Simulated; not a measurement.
The numbers below are computed, except where a source is named.
Kinetic energies: the exact non-interacting value of the Kohn-Sham orbitals and orbital-free approximations, as 100 (|E| - |E exact|)/|E exact|, negative where the magnitude is too small. Species: Fe25+ 1s1; Br2+ [Ar] 3d10 4s2 4p3; As [Ar] 3d10 4s2 4p3; He [He]; Re22+ [Kr] 4d10 4f7. Level of theory: non-relativistic Kohn-Sham, PBE, spin-polarised, spherical densities, point nucleus (a radial shooting solver on a logarithmic mesh with Libxc functionals). Every spin shell is full or empty, so the densities are truly spherical. Functionals are evaluated on that one density, not self-consistently.

| functional | Fe25+ | Br2+ | As | He | Re22+ |
|---|---|---|---|---|---|
| exact (hartree) | 337.830 | 2571.12 | 2234.14 | 2.85595 | 15587.2 |
| Thomas-Fermi | -8.24 | -5.95 | -6.09 | -11.25 | -4.79 |
| TF + vW | +91.76 | +40.90 | +41.67 | +88.75 | +32.06 |
| TF + vW/5 | +11.76 | +3.42 | +3.47 | +8.75 | +2.58 |
| LC94 | +2.35 | +0.02 | -0.02 | -0.44 | +0.01 |
| APBEK | +2.19 | +0.10 | +0.07 | -0.51 | +0.04 |
| revAPBEK | +3.09 | +0.32 | +0.29 | +0.38 | +0.19 |
| DePristo-Kress | +3.07 | -0.09 | -0.12 | -0.41 | -0.19 |
| Ernzerhof | +6.84 | -0.39 | -0.42 | +3.08 | -0.45 |

Cost: 5 timed runs behind this needed 0.04 to 0.19 s of wall time each (median 0.16 s), on one thread (processor not recorded).
